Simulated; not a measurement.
A nudged elastic band was laid between two geometries of C$_{2}$H$_{6}$BO (10 atoms, charge 1, multiplicity 1).

Method: RKS PBE0-D4/def2-SVPD.

```json
{
 "movable images": "7",
 "climbing image": "yes",
 "spring": "5.0 eV/Å²",
 "optimiser": "quadratic models (default)",
 "start path": "IDPP",
 "force threshold": "0.03 eV/Å",
 "iteration limit": "60",
 "end points": "relaxed"
}
```

Image 0:

```xyz
10
Properties=species:S:1:pos:R:3
C -1.255 0.641 -0.436
C 0.166 0.518 -0.256
B 0.927 -0.660 0.333
O 1.346 -1.038 1.512
H -1.867 -0.200 -0.093
H -1.414 1.488 0.291
H -1.572 1.068 -1.400
H 0.788 1.269 -0.773
H 1.049 -1.218 -0.776
H 1.834 -1.868 1.598
```

Image 8:

```xyz
10
Properties=species:S:1:pos:R:3
C -0.873 0.980 0.644
C 0.225 0.685 -0.157
B 0.935 -0.745 -0.198
O 0.156 -1.757 -0.559
H -1.285 0.225 1.322
H -1.280 1.996 0.700
H -1.124 0.543 -0.500
H 0.600 1.505 -0.787
H 2.093 -0.795 0.123
H 0.553 -2.636 -0.588
```

**Question.** What changes between the two ends?

**Answer.** No bond is made or broken. The dihedral C1–C2–B3–H9 goes from 89 to -119°.

**Question.** What energy profile does the band end with?

**Answer.** The forces met the threshold. The highest image is number 5 of 0 to 8, 1.5 kcal/mol above the first end and 3.0 kcal/mol above the last; the last end lies 1.5 kcal/mol below the first. A vibrational analysis at the climbing image gives one clearly imaginary mode, 89i cm⁻¹: a first-order saddle point. Limits of this set-up: the dipole of an ion depends on the origin.

```csv
image,path coordinate (Å),energy (kcal/mol),dihedral C1–C2–B3–H9 (°)
0,0.00,0.0,89
1,0.55,0.6,86
2,1.10,0.8,85
3,1.65,0.8,96
4,2.19,1.3,117
5,2.74,1.5,139
6,3.65,0.8,175
7,4.55,-0.7,-149
8,5.45,-1.5,-119
```

**Question.** What is the geometry of the highest image?

**Answer.** 
```xyz
10
Properties=species:S:1:pos:R:3
C -1.042 0.916 0.368
C 0.234 0.684 -0.119
B 0.874 -0.797 -0.294
O 0.589 -1.600 0.722
H -1.678 0.074 0.666
H -1.425 1.933 0.515
H -0.859 0.784 -0.901
H 0.826 1.569 -0.393
H 1.521 -1.074 -1.265
H 0.961 -2.490 0.700
```

**Question.** What are the harmonic wavenumbers there?

**Answer.** 89i, 227, 388, 548, 610, 714, 789, 910, 954, 1013, 1055, 1109, 1159, 1211, 1305, 1417, 1464, 1568, 2181, 2689, 3126, 3147, 3244, 3860 cm⁻¹.

The run took 12 min on 2 threads of Arm Neoverse V1, on a shared host, peak memory 0.28 GiB.
